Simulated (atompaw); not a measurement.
**Logarithmic derivatives: silver (Ag), PAW (atompaw)**

| Property | Result |
| --- | --- |
| Element | Ag |
| Generator | atompaw 4.2.0.5 |
| Type | PAW |
| Functional | PBEsol |
| Relativity | scalar-relativistic |
| Frozen core | [Ar] 3d10 |
| Valence charge | 19 |
| Reference configuration | 4s2 4p6 4d10 5s1 5p0 |
| Partial waves | 4s (bound): rc 1.10 bohr; 5s (bound): rc 2.30 bohr; 4p (bound): rc 1.15 bohr; 5p (bound, empty): rc 2.30 bohr; 4d (bound): rc 2.30 bohr; 4d channel at 0.3 Ry: rc 2.30 bohr |
| Local potential | bessel scheme, radius 2.05 bohr |
| Core correction | smooth core density matched at 2.05 bohr |
| Augmentation charge | sinc compensation charge, radius 1.75 bohr; PAW radius 2.30 bohr; waves and projectors: custom polynom vanderbiltortho |

The phase is arctan(r·u′/u) with u = r·R(r), unwrapped; energies in Ry, scanned from -9 to 5 Ry. A pole is an energy at which the radial function vanishes at the test radius. The pseudo phase is shifted by a multiple of π to meet the all-electron one at the reference energy, and phase errors are pseudo minus all-electron; the curves can meet again beyond the range given. Levels narrower than the energy grid can be missing from the lists of poles.

**Question.** For each channel, where are the poles, and over which energies does the pseudopotential scatter like the atom?

**Answer.**

| channel | radius (bohr) | reference energy (Ry) | poles, all-electron | poles, pseudo | unbroken range about the reference energy with phases within 0.05 rad | phase error 1 Ry above the reference energy (rad) |
| --- | --- | --- | --- | --- | --- | --- |
| s | 2.32 | -0.32 | -6.96, 3.06 | -6.96, 3.01 | the whole range | -0.001 |
| p | 2.32 | -0.05 | -4.23, 4.56 | -4.23, 4.38 | the whole range | -0.006 |
| d | 2.32 | -0.55 | -0.15 | -0.15 | below 2.6 | +0.000 |

Phases in the p channel:

```json
{"E (Ry)": "-9.00", "all-electron": "1.420", "pseudo": "1.420"}
{"E (Ry)": "-8.76", "all-electron": "1.418", "pseudo": "1.417"}
{"E (Ry)": "-8.52", "all-electron": "1.415", "pseudo": "1.415"}
{"E (Ry)": "-8.28", "all-electron": "1.413", "pseudo": "1.412"}
{"E (Ry)": "-8.04", "all-electron": "1.410", "pseudo": "1.409"}
{"E (Ry)": "-7.80", "all-electron": "1.407", "pseudo": "1.407"}
{"E (Ry)": "-7.56", "all-electron": "1.404", "pseudo": "1.403"}
{"E (Ry)": "-7.32", "all-electron": "1.400", "pseudo": "1.400"}
{"E (Ry)": "-7.08", "all-electron": "1.397", "pseudo": "1.396"}
{"E (Ry)": "-6.84", "all-electron": "1.393", "pseudo": "1.392"}
{"E (Ry)": "-6.60", "all-electron": "1.389", "pseudo": "1.388"}
{"E (Ry)": "-6.36", "all-electron": "1.384", "pseudo": "1.383"}
{"E (Ry)": "-6.12", "all-electron": "1.378", "pseudo": "1.378"}
{"E (Ry)": "-5.88", "all-electron": "1.372", "pseudo": "1.372"}
{"E (Ry)": "-5.64", "all-electron": "1.365", "pseudo": "1.365"}
{"E (Ry)": "-5.40", "all-electron": "1.356", "pseudo": "1.355"}
{"E (Ry)": "-5.16", "all-electron": "1.344", "pseudo": "1.343"}
{"E (Ry)": "-4.92", "all-electron": "1.324", "pseudo": "1.324"}
{"E (Ry)": "-4.68", "all-electron": "1.283", "pseudo": "1.282"}
{"E (Ry)": "-4.44", "all-electron": "1.036", "pseudo": "1.035"}
{"E (Ry)": "-4.20", "all-electron": "-1.617", "pseudo": "-1.618"}
{"E (Ry)": "-3.96", "all-electron": "-1.725", "pseudo": "-1.725"}
{"E (Ry)": "-3.72", "all-electron": "-1.757", "pseudo": "-1.758"}
{"E (Ry)": "-3.48", "all-electron": "-1.777", "pseudo": "-1.777"}
{"E (Ry)": "-3.24", "all-electron": "-1.792", "pseudo": "-1.792"}
{"E (Ry)": "-3.00", "all-electron": "-1.806", "pseudo": "-1.806"}
{"E (Ry)": "-2.76", "all-electron": "-1.820", "pseudo": "-1.820"}
{"E (Ry)": "-2.52", "all-electron": "-1.834", "pseudo": "-1.835"}
{"E (Ry)": "-2.28", "all-electron": "-1.850", "pseudo": "-1.850"}
{"E (Ry)": "-2.04", "all-electron": "-1.867", "pseudo": "-1.868"}
{"E (Ry)": "-1.80", "all-electron": "-1.887", "pseudo": "-1.887"}
{"E (Ry)": "-1.56", "all-electron": "-1.909", "pseudo": "-1.910"}
{"E (Ry)": "-1.32", "all-electron": "-1.936", "pseudo": "-1.937"}
{"E (Ry)": "-1.08", "all-electron": "-1.968", "pseudo": "-1.969"}
{"E (Ry)": "-0.84", "all-electron": "-2.008", "pseudo": "-2.008"}
{"E (Ry)": "-0.60", "all-electron": "-2.058", "pseudo": "-2.058"}
{"E (Ry)": "-0.36", "all-electron": "-2.124", "pseudo": "-2.124"}
{"E (Ry)": "-0.12", "all-electron": "-2.213", "pseudo": "-2.213"}
{"E (Ry)": "0.12", "all-electron": "-2.338", "pseudo": "-2.338"}
{"E (Ry)": "0.36", "all-electron": "-2.521", "pseudo": "-2.521"}
{"E (Ry)": "0.60", "all-electron": "-2.790", "pseudo": "-2.792"}
{"E (Ry)": "0.84", "all-electron": "-3.153", "pseudo": "-3.158"}
{"E (Ry)": "1.08", "all-electron": "-3.545", "pseudo": "-3.553"}
{"E (Ry)": "1.32", "all-electron": "-3.868", "pseudo": "-3.876"}
{"E (Ry)": "1.56", "all-electron": "-4.093", "pseudo": "-4.102"}
{"E (Ry)": "1.80", "all-electron": "-4.247", "pseudo": "-4.255"}
{"E (Ry)": "2.04", "all-electron": "-4.353", "pseudo": "-4.361"}
{"E (Ry)": "2.28", "all-electron": "-4.431", "pseudo": "-4.439"}
{"E (Ry)": "2.52", "all-electron": "-4.489", "pseudo": "-4.497"}
{"E (Ry)": "2.76", "all-electron": "-4.535", "pseudo": "-4.543"}
{"E (Ry)": "3.00", "all-electron": "-4.572", "pseudo": "-4.580"}
{"E (Ry)": "3.24", "all-electron": "-4.602", "pseudo": "-4.611"}
{"E (Ry)": "3.48", "all-electron": "-4.628", "pseudo": "-4.637"}
{"E (Ry)": "3.72", "all-electron": "-4.651", "pseudo": "-4.660"}
{"E (Ry)": "3.96", "all-electron": "-4.670", "pseudo": "-4.681"}
{"E (Ry)": "4.20", "all-electron": "-4.688", "pseudo": "-4.699"}
{"E (Ry)": "4.44", "all-electron": "-4.705", "pseudo": "-4.716"}
{"E (Ry)": "4.68", "all-electron": "-4.720", "pseudo": "-4.733"}
{"E (Ry)": "4.92", "all-electron": "-4.734", "pseudo": "-4.748"}
```

Cost: the atompaw run behind this needed 3 s (wall time) on one thread (processor not recorded).
